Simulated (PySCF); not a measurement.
**Successive ionisation energies of actinium**

Calculated with PySCF 2.14, two-component X2C-1e (Gaussian nucleus, no Breit or QED terms), each ion in its own even-tempered basis; GMP2 freezes the deep shells of the larger ions and drops the highest virtual spinors; eV.

| ion | configuration | GHF (spin-free) | GHF (screened spin-orbit) | GMP2 (screened spin-orbit) | NIST | kind |
| --- | --- | --- | --- | --- | --- | --- |
| Ac⁶⁷⁺ | [Ar] 3d4 | 7864.6 | 7956.4 | 7957.3 | 7950 ± 40 | theoretical |
| Ac⁶⁸⁺ | [Ar] 3d3 | 8039.0 | 8127.9 | 8128.7 | 8120 ± 50 | theoretical |
| Ac⁶⁹⁺ | [Ar] 3d2 | 8215.0 | 8316.5 | 8316.3 | 8310 ± 50 | theoretical |
| Ac⁷⁰⁺ | [Ar] 3d1 | 8381.0 | 8490.5 | 8490.2 | 8480 ± 60 | theoretical |
| Ac⁷¹⁺ | [Ar] | 9217.1 | 8979.7 | 8980.9 | 8970 ± 60 | theoretical |
| Ac⁷²⁺ | [Ne] 3s2 3p5 | 9365.9 | 9130.8 | 9132.1 | 9120 ± 70 | theoretical |
| Ac⁷³⁺ | [Ne] 3s2 3p4 | 9515.6 | 9296.1 | 9296.8 | 9290 ± 90 | theoretical |
| Ac⁷⁴⁺ | [Ne] 3s2 3p3 | 9716.0 | 9449.2 | 9450.1 | 9440 ± 90 | theoretical |
| Ac⁷⁵⁺ | [Ne] 3s2 3p2 | 9867.6 | 10497.3 | 10499.1 | 10480 ± 100 | theoretical |
| Ac⁷⁶⁺ | [Ne] 3s2 3p1 | 10020.6 | 10679.2 | 10679.0 | 10660 ± 110 | theoretical |
| Ac⁷⁷⁺ | [Ne] 3s2 | 11042.1 | 11040.0 | 11044.0 | 11030 ± 120 | theoretical |
| Ac⁷⁸⁺ | [Ne] 3s1 | 11212.9 | 11210.8 | 11211.7 | 11200 ± 120 | theoretical |
